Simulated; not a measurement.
Computed with an electronic-structure code on PBE0-D4/def2-TZVP structures; ΔE is electronic, products minus reactants. CCSD(T)/CBS is the MP2 limit (def2-TZVPP, def2-QZVPP) plus CCSD(T) − MP2 in def2-TZVPP, frozen cores. Functionals use def2-TZVPP. B3LYP here is the variant with VWN-RPA as its local correlation; programs differ in this. HSE06 is defined as in plane-wave codes. Elements past krypton have def2 core potentials. For Sn outer-core shells are correlated without core-valence functions, which leaves a few kJ/mol of doubt a bond. Scalar relativity is left out up to krypton. One conformer a species, not always the lowest.

Consider the redistribution: `C=[CH][Zn][SiH3]` + `C=[CH][Sn]([Cl])([Cl])[Cl]` → `C=[CH][Zn][CH]=C` + `[SiH3][Sn]([Cl])([Cl])[Cl]`.

```csv
level,ΔE (kcal/mol),difference from CCSD(T)/CBS
LDA (SPW92),-2.5,-1.4
PBE-D4,-2.1,-1.0
revPBE-D4,-1.8,-0.7
BLYP-D4,-2.8,-1.7
r2SCAN-D4,-2.1,-1.0
B97M-V,-0.3,0.8
PBE0-D4,-1.7,-0.6
B3LYP-D4,-2.5,-1.4
r2SCANh-D4,-2.0,-0.9
r2SCAN0-D4,-1.8,-0.7
BHLYP-D4,-2.1,-1.0
ωB97X-V,-1.6,-0.5
ωB97M-V,-1.5,-0.4
B2PLYP,-2.5,-1.4
PBE-QIDH,-1.7,-0.6
PBE,-2.4,-1.3
revPBE,-2.5,-1.4
BLYP,-3.3,-2.2
r2SCAN,-2.2,-1.1
PBE0,-1.8,-0.7
B3LYP,-2.8,-1.7
r2SCANh,-2.0,-0.9
r2SCAN0,-1.8,-0.7
HSE06,-1.9,-0.8
BHLYP,-2.1,-1.0
CAM-B3LYP,-2.5,-1.4
LC-ωPBE,-1.8,-0.7
HF/def2-SVP,-0.3,0.8
MP2/def2-SVP,-0.4,0.7
CCSD/def2-SVP,-0.1,1.0
HF/def2-TZVPP,-1.1,0.0
SCS-MP2/def2-TZVPP,-2.1,-1.0
CCSD/def2-TZVPP,-1.2,-0.1
CCSD(T)/def2-TZVPP,-1.2,-0.1
HF/def2-QZVPP,-1.3,-0.2
MP2/def2-QZVPP,-2.4,-1.3
SCS-MP2/def2-QZVPP,-2.1,-1.0
HF/CBS(def2),-1.3,-0.2
MP2/CBS(def2),-2.4,-1.3
CCSD/CBS(def2),-1.2,-0.1
CCSD(T)/CBS,-1.1,0
```

Largest T1 diagnostic among the species: 0.014.

At CCSD(T), def2-SVP lies +1.0 kcal/mol from the extrapolated value and def2-TZVPP −0.1 kcal/mol. From BLYP to BHLYP (50 % exact exchange), in def2-TZVPP and without D4, ΔE moves by +1.2 kcal/mol.

CCSD(T)/CBS has its own doubt, a few kJ/mol and more with outer-core shells, so smaller differences from it don't rank the levels.

Wall times of runs on species here (8 to 11 atoms): revPBE-D4/def2-TZVPP single point (4 runs), 1.6 to 2.6 s each; LC-wPBE/def2-TZVPP single point (4 runs), 2.1 to 4.1 s each; B3LYP-D4/def2-TZVPP single point (4 runs), 4.3 to 9.5 s each; wB97X-V/def2-TZVPP single point (4 runs), 6 to 12 s each; MP2/def2-QZVPP single point (2 runs), 17 to 30 s each; CCSD(T)/def2-TZVPP single point (2 runs), 2.4 to 8 min each. They ran on 4 threads of various AMD EPYC, Arm Neoverse and Intel Xeon processors. The hosts were shared with other jobs. The program was a development build.
